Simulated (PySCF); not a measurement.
Atom-mapped SMILES (the numbers label the heavy atoms): `[cH:1]1[cH:2][cH:3][p:4]([CH:5]2[CH2:6][CH2:7]2)[cH:8]1`. Each H is labelled by its parent atom. Ha(C6), Ha(C7) are cis to P4 on the ring; Hb(C6), Hb(C7) are trans to P4 on the ring.

[PySCF: NMR shieldings at PBE0/pcSseg-1/GIAO; coordinates at the GFN2-xTB level; no relativistic terms; one computed conformer; equivalent nuclei averaged; no solvent]

List the cross peaks expected in HSQC, COSY and HMBC spectra.

## Answers



HSQC (one-bond C–H):
| δH | δC |
| --- | --- |
| 7.22 (H(C1)/H(C2)) | 144.1 (C1/C2) |
| 7.15 (H(C3)/H(C8)) | 147.8 (C3/C8) |
| 0.77 (Hb(C6)/Hb(C7)) | 5.7 (C6/C7) |
| 0.60 (Ha(C6)/Ha(C7)) | 5.7 (C6/C7) |
| 0.22 (H(C5)) | 11.6 (C5) |

COSY cross peaks (H two or three bonds apart, from the bond graph; peaks can be absent where the dihedral angle is near 90°):
| δH | δH |
| --- | --- |
| 7.22 (H(C1)/H(C2)) | 7.15 (H(C3)/H(C8)) |
| 0.77 (Hb(C6)/Hb(C7)) | 0.60 (Ha(C6)/Ha(C7)) |
| 0.77 (Hb(C6)/Hb(C7)) | 0.22 (H(C5)) |
| 0.60 (Ha(C6)/Ha(C7)) | 0.22 (H(C5)) |

HMBC (two and three bonds, from the bond graph):
| δH | δC |
| --- | --- |
| 7.22 (H(C1)/H(C2)) | 147.8 (C3/C8), 144.1 (C1/C2) |
| 7.15 (H(C3)/H(C8)) | 147.8 (C3/C8), 144.1 (C1/C2), 11.6 (C5) |
| 0.77 (Hb(C6)/Hb(C7)) | 11.6 (C5), 5.7 (C6/C7) |
| 0.60 (Ha(C6)/Ha(C7)) | 11.6 (C5), 5.7 (C6/C7) |
| 0.22 (H(C5)) | 147.8 (C3/C8), 5.7 (C6/C7) |

δ = σ(ref) − σ, references computed at the same level: ¹H (σ = 31.72 ppm), ¹³C (σ = 186.93 ppm) vs TMS.

Shifts are as computed. Against solution values, carbons near 30 ppm lie about +3 ppm off and those near 130 ppm about +5 ppm. Of 1211 compounds with measured shifts, 218 miss one by over three times the rms of a fit or turn the order of signals round; such compounds aren't used in these exercises.

Cost: the PBE0/pcSseg-1 NMR shielding run behind this (17 atoms in its input) needed 28 s on one thread of Arm Neoverse V2, with a peak memory of 0.76 GiB. The host was shared with other jobs.
